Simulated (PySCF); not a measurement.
**How methods differ on the excitation energy of Fr**

Fr [Rn] 7s1 (2S) → Fr [Rn] 6d1 (2D), as a difference of total energies. Computed with PySCF 2.14 in aug-cc-pwCVTZ-X2C, with scalar relativity by spin-free X2C-1e. The calculations carry no spin-orbit coupling.

```csv
method,excitation energy (cm⁻¹)
UHF,14884
revPBE,13197
TPSS,12899
```
